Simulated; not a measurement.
MoO naphthalocyanine (C₄₈H₂₄MoN₈O), relaxed as a singlet with RKS r2SCAN-D4/def2-SVP, starting from the force-field geometry. Force threshold 0.03 eV/Å.

In the def2 sets Mo takes a core potential; there is no spin–orbit coupling. Single mean-field runs in def2-SVP are fitted with def2-universal-jkfit. The restricted singlet is unstable towards broken spin symmetry in Hartree–Fock (as tested in another run); at r2SCAN-D4/def2-SVP this wasn't settled.

Start:

Cartesian coordinates in Å:
```
C 3.324 7.934 3.004
C 2.718 7.614 4.256
C 2.003 6.416 4.355
C 1.899 5.548 3.264
C 1.187 4.332 3.381
C 1.084 3.477 2.290
C 1.707 3.785 1.072
C 2.421 4.996 0.952
C 2.531 5.861 2.060
C 3.203 7.053 1.921
C 1.464 2.764 0.159
N 1.891 2.700 -1.172
C 1.627 1.680 -2.079
N 0.900 0.492 -1.802
C 0.858 -0.288 -2.991
N 0.245 -1.523 -3.143
C -0.497 -2.204 -2.137
N -0.718 -1.766 -0.822
C -1.479 -2.739 -0.171
N -1.943 -2.667 1.142
C -1.685 -1.638 2.055
N -0.945 -0.460 1.793
C -0.926 0.279 2.979
N -0.277 1.559 3.123
C 0.447 2.236 2.150
N 0.677 1.769 0.832
C -1.651 -0.371 3.947
C -1.950 -0.056 5.289
C -2.727 -0.941 6.056
C -3.016 -0.614 7.385
C -3.775 -1.511 8.142
C -4.253 -2.707 7.605
C -3.962 -3.022 6.266
C -3.196 -2.152 5.494
C -2.878 -2.447 4.165
C -2.113 -1.561 3.369
C -1.741 -3.777 -1.111
C -2.487 -4.956 -0.966
C -2.572 -5.832 -2.072
C -3.270 -7.025 -1.949
C -3.384 -7.908 -3.023
C -2.765 -7.569 -4.248
C -2.067 -6.382 -4.368
C -1.950 -5.516 -3.269
C -1.231 -4.319 -3.413
C -1.135 -3.424 -2.296
C 1.592 0.403 -3.979
C 1.900 0.087 -5.302
C 2.652 0.978 -6.059
C 2.977 0.653 -7.416
C 3.716 1.542 -8.165
C 4.193 2.733 -7.614
C 3.909 3.051 -6.284
C 3.122 2.158 -5.521
C 2.834 2.459 -4.187
C 2.075 1.594 -3.406
H 3.875 8.870 2.906
H 2.785 8.291 5.063
H 1.520 6.188 5.281
H 0.713 4.061 4.312
H 2.879 5.232 -0.009
H 3.722 7.321 0.987
H -1.573 0.862 5.695
H -2.658 0.287 7.852
H -4.009 -1.274 9.187
H -4.842 -3.372 8.177
H -4.318 -3.961 5.830
H -3.251 -3.363 3.725
H -2.946 -5.193 -0.039
H -3.760 -7.315 -0.983
H -3.932 -8.831 -2.934
H -2.835 -8.251 -5.091
H -1.570 -6.141 -5.296
H -0.751 -4.035 -4.312
H 1.525 -0.858 -5.721
H 2.591 -0.260 -7.862
H 3.958 1.294 -9.219
H 4.818 3.433 -8.229
H 4.251 3.990 -5.868
H 3.180 3.403 -3.746
Mo 0.345 -0.195 0.140
O 1.721 -0.953 0.612
```

| step | energy (eV) | largest force component (eV/Å) | SCF passes |
| --- | --- | --- | --- |
| 1 | -65914.4037 | 5.732 | 70 |
| 2 | -65917.2836 | 2.132 | 37 |
| 3 | -65917.6758 | 1.502 | 32 |
| 4 | -65917.8295 | 0.408 | 31 |
| 5 | -65917.8434 | 0.280 | 31 |
| 6 | -65917.8590 | 0.072 | 27 |
| 7 | -65917.8657 | 0.059 | 27 |
| 8 | -65917.8721 | 0.070 | 26 |
| 9 | -65917.8760 | 0.066 | 25 |
| 10 | -65917.8785 | 0.043 | 26 |
| 11 | -65917.8794 | 0.027 | 26 |

Force components are those of the run's own axes.

End:

Cartesian coordinates in Å:
```
C 3.134 7.966 2.868
C 2.402 7.700 4.052
C 1.731 6.503 4.204
C 1.760 5.511 3.184
C 1.072 4.279 3.331
C 1.146 3.354 2.306
C 1.889 3.618 1.118
C 2.560 4.812 0.938
C 2.511 5.781 1.974
C 3.187 7.028 1.856
C 1.720 2.457 0.257
N 2.146 2.419 -0.994
C 1.897 1.441 -1.848
N 1.268 0.241 -1.582
C 1.131 -0.480 -2.752
N 0.532 -1.649 -2.904
C -0.152 -2.275 -1.963
N -0.376 -1.868 -0.655
C -1.291 -2.722 -0.067
N -1.753 -2.666 1.165
C -1.463 -1.685 2.009
N -0.673 -0.572 1.785
C -0.703 0.234 2.910
N -0.138 1.421 3.080
C 0.582 2.023 2.156
N 0.964 1.509 0.930
C -1.513 -0.408 3.929
C -1.859 -0.027 5.212
C -2.701 -0.880 5.968
C -3.084 -0.555 7.300
C -3.903 -1.391 8.031
C -4.382 -2.599 7.463
C -4.034 -2.950 6.175
C -3.191 -2.116 5.388
C -2.828 -2.470 4.064
C -1.995 -1.622 3.359
C -1.653 -3.757 -1.022
C -2.509 -4.838 -0.931
C -2.639 -5.696 -2.053
C -3.496 -6.832 -2.023
C -3.618 -7.662 -3.119
C -2.887 -7.394 -4.304
C -2.045 -6.302 -4.372
C -1.891 -5.423 -3.264
C -1.026 -4.299 -3.325
C -0.913 -3.490 -2.211
C 1.730 0.278 -3.836
C 1.878 0.007 -5.184
C 2.532 0.964 -6.001
C 2.717 0.747 -7.396
C 3.352 1.684 -8.186
C 3.835 2.891 -7.617
C 3.675 3.139 -6.269
C 3.025 2.198 -5.420
C 2.854 2.448 -4.035
C 2.216 1.494 -3.264
H 3.662 8.918 2.760
H 2.366 8.452 4.847
H 1.164 6.297 5.117
H 0.499 4.066 4.237
H 3.119 5.007 0.019
H 3.753 7.229 0.941
H -1.489 0.911 5.636
H -2.712 0.377 7.736
H -4.186 -1.124 9.053
H -5.031 -3.254 8.053
H -4.402 -3.883 5.735
H -3.197 -3.396 3.613
H -3.072 -5.031 -0.013
H -4.059 -7.037 -1.107
H -4.283 -8.530 -3.078
H -2.991 -8.059 -5.166
H -1.478 -6.094 -5.285
H -0.460 -4.081 -4.235
H 1.501 -0.925 -5.613
H 2.344 -0.185 -7.832
H 3.486 1.499 -9.256
H 4.338 3.625 -8.254
H 4.047 4.069 -5.828
H 3.222 3.375 -3.587
Mo 0.858 -0.489 0.322
O 2.269 -1.256 0.774
```

By distances, no bond broke or formed. The bond that changes most is C23–N24, from 1.44 to 1.33 Å (atoms count from 1).

No frequencies were taken in this run, so the end may be a saddle point.

Run time 62 s (11 threads of AMD EPYC 7R13 on a shared host and a whole NVIDIA H100 80GB HBM3), peak host memory 1.5 GiB.
